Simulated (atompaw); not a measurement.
## Cutoff test, Ra, PAW (atompaw)

```json
{
  "Element": "radium",
  "Generator": "atompaw 4.2.0.5",
  "Type": "PAW",
  "Functional": "PBEsol",
  "Relativity": "scalar-relativistic",
  "Frozen core": "[Rn]",
  "Valence charge": "2",
  "Reference configuration": "6d0 7s2 7p0",
  "Partial waves": "7s (bound): rc 3.00 bohr; 7s channel at 2.1 Ry: rc 3.00 bohr; 7p (bound, empty): rc 3.00 bohr; 7p channel at 2.2 Ry: rc 3.00 bohr; 6d (bound, empty): rc 3.00 bohr; 6d channel at 1.5 Ry: rc 3.00 bohr",
  "Local potential": "ultrasoft scheme with l = 3 at 0 Ry, radius 2.10 bohr",
  "Core correction": "smooth core density matched at 2.55 bohr",
  "Augmentation charge": "besselshape compensation charge, radius 2.20 bohr; PAW radius 3.00 bohr; waves and projectors: custom rrkj gramschmidtortho"
}
```

The pseudo-atom Hamiltonian at the reference potential is diagonalised in spherical Bessel functions j_l(qr) that vanish at 20 bohr, with q² up to the cutoff. All-electron valence levels (Ry): 7s -0.2431, 7p -0.0727, 6d -0.0975.

**Question.** How do the lowest levels (Ry) of each channel move with the cutoff, and are there ghosts?

**Answer.**

```json
{"cutoff (Ry)": "8", "s #1": "-3.5135", "s #2": "-0.2380", "s #3": "0.0054", "s #4": "0.1286", "p #1": "-0.6936", "p #2": "-0.0579", "p #3": "0.0589", "d #1": "-0.0965", "f #1": "0.0857", "f #2": "0.1870", "Σ f·Δε (mRy)": "10.2"}
{"cutoff (Ry)": "10", "s #1": "-6.2850", "s #2": "-0.2424", "s #3": "0.0049", "s #4": "0.1280", "p #1": "-1.0935", "p #2": "-0.0701", "p #3": "0.0543", "d #1": "-0.0974", "f #1": "0.0856", "f #2": "0.1861", "Σ f·Δε (mRy)": "1.3"}
{"cutoff (Ry)": "12", "s #1": "-10.2140", "s #2": "-0.2430", "s #3": "0.0049", "s #4": "0.1280", "p #1": "-1.2673", "p #2": "-0.0722", "p #3": "0.0536", "d #1": "-0.0975", "f #1": "0.0855", "f #2": "0.1851", "Σ f·Δε (mRy)": "0.2"}
{"cutoff (Ry)": "15", "s #1": "-17.2832", "s #2": "-0.2430", "s #3": "0.0049", "s #4": "0.1280", "p #1": "-1.3602", "p #2": "-0.0725", "p #3": "0.0535", "d #1": "-0.0975", "f #1": "0.0853", "f #2": "0.1831", "Σ f·Δε (mRy)": "0.1"}
{"cutoff (Ry)": "18", "s #1": "-36.4725", "s #2": "-0.2430", "s #3": "0.0048", "s #4": "0.1276", "p #1": "-1.3844", "p #2": "-0.0725", "p #3": "0.0535", "d #1": "-0.0975", "f #1": "0.0852", "f #2": "0.1814", "Σ f·Δε (mRy)": "0.1"}
{"cutoff (Ry)": "400", "s #1": "-52.6637", "s #2": "-0.5158", "s #3": "-0.2431", "s #4": "0.0050", "p #1": "-1.4470", "p #2": "-0.0726", "p #3": "0.0535", "d #1": "-0.0975", "f #1": "0.0847", "f #2": "0.1739", "Σ f·Δε (mRy)": "0.0"}
```

Result: ghost states, extra bound levels that the all-electron valence spectrum of the same l lacks: s at -716.5 eV, p at -19.7 eV, s at -7.0 eV (a true bound ghost makes a file unfit for plane-wave use); 10 mRy is reached at 10 Ry and 1 mRy at 12 Ry.

Time and hardware: the atompaw run behind this needed 14 s of wall time on one thread (processor not recorded).
